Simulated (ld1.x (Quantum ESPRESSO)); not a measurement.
neptunium (Np) TM: all-electron and pseudo phase curves

- Element: neptunium (Np)
- Generator: ld1.x (Quantum ESPRESSO) 7.5
- Type: norm-conserving Troullier–Martins (Kleinman–Bylander form)
- Functional: PBE
- Relativity: fully relativistic
- Frozen core: [Xe] 4f14 5d10 6s2
- Valence charge: 13
- Reference configuration: 5f4 6p6 6d1 7s2 7p0
- Partial waves: 7s (bound): rc 2.55 bohr; 6d (bound): rc 2.80 bohr; 5f (bound): rc 1.20 bohr; 6p (bound): rc 1.80 bohr
- Local potential: the p channel
- Core correction: a·sin(br)/r model core inside 1.50 bohr

Open shells are filled in proportion to 2j + 1 (rel_dist='average').

The phase is arctan(r·u′/u) with u = r·R(r), unwrapped; energies in Ry, scanned from -4 to 5 Ry. A pole is an energy at which the radial function vanishes at the test radius. The pseudo phase is shifted by a multiple of π to meet the all-electron one at the reference energy, and phase errors are pseudo minus all-electron; the curves can meet again beyond the range given. Levels narrower than the energy grid can be missing from the lists of poles.

Question: For each channel, where are the poles, and over which energies does the pseudopotential scatter like the atom?

Answer:

```tsv
channel	radius (bohr)	reference energy (Ry)	poles, all-electron	poles, pseudo	unbroken range about the reference energy with phases within 0.05 rad	phase error 1 Ry above the reference energy (rad)
s	3.04	-0.32	-3.60, 2.36	0.03, 3.68	-3.2 to -0.2	-2.873
p1/2	3.04	-2.29	-2.17, 3.44	-1.58, 3.84	not even at the reference energy	-3.022
p3/2	3.04	-1.59	-1.33, 4.42	-1.58, 3.84	not even at the reference energy	-0.052
d3/2	3.04	-0.19	0.75	0.74	below 2.4	-0.003
d5/2	3.04	-0.15	0.90	0.88	below 2.5	-0.003
f5/2	3.04	-0.34	-0.25, 3.83	-0.25, 4.06	below 1.3	+0.006
f7/2	3.04	-0.27	-0.17, 3.89	-0.17, 4.12	below 1.4	+0.006
```

An occupied level of the Bessel-basis test differs from the generator's by 0.60 Ry, so cutoffs were not judged. Note: ghost states, extra bound levels that the all-electron valence spectrum of the same l lacks: s at -816.9 eV, s at -3.4 eV (other channels not judged). The potential misses its own reference levels by up to 6.9 eV, so it is not fit for use.

Phases in the p3/2 channel:

| E (Ry) | all-electron | pseudo |
| --- | --- | --- |
| -4.00 | 1.380 | 1.380 |
| -3.76 | 1.371 | 1.370 |
| -3.52 | 1.360 | 1.359 |
| -3.28 | 1.346 | 1.344 |
| -3.04 | 1.329 | 1.325 |
| -2.80 | 1.306 | 1.299 |
| -2.56 | 1.271 | 1.256 |
| -2.32 | 1.212 | 1.168 |
| -2.08 | 1.077 | 0.854 |
| -1.84 | 0.467 | -1.072 |
| -1.60 | -1.232 | -1.555 |
| -1.36 | -1.552 | -1.667 |
| -1.12 | -1.654 | -1.725 |
| -0.88 | -1.712 | -1.768 |
| -0.64 | -1.756 | -1.808 |
| -0.40 | -1.797 | -1.851 |
| -0.16 | -1.840 | -1.902 |
| 0.08 | -1.892 | -1.970 |
| 0.32 | -1.958 | -2.067 |
| 0.56 | -2.053 | -2.222 |
| 0.80 | -2.203 | -2.500 |
| 1.04 | -2.466 | -3.005 |
| 1.28 | -2.942 | -3.633 |
| 1.52 | -3.561 | -4.055 |
| 1.76 | -4.003 | -4.282 |
| 2.00 | -4.244 | -4.412 |
| 2.24 | -4.382 | -4.495 |
| 2.48 | -4.469 | -4.552 |
| 2.72 | -4.529 | -4.595 |
| 2.96 | -4.574 | -4.628 |
| 3.20 | -4.608 | -4.656 |
| 3.44 | -4.635 | -4.679 |
| 3.68 | -4.658 | -4.700 |
| 3.92 | -4.678 | -4.718 |
| 4.16 | -4.695 | -4.736 |
| 4.40 | -4.711 | -4.753 |
| 4.64 | -4.726 | -4.771 |
| 4.88 | -4.741 | -4.789 |

The phases are scanned on a grid, which can step over a narrow ghost, so a range of agreement may be shorter than given.

The run behind this took 2.5 s of wall time on one thread (processor not recorded).
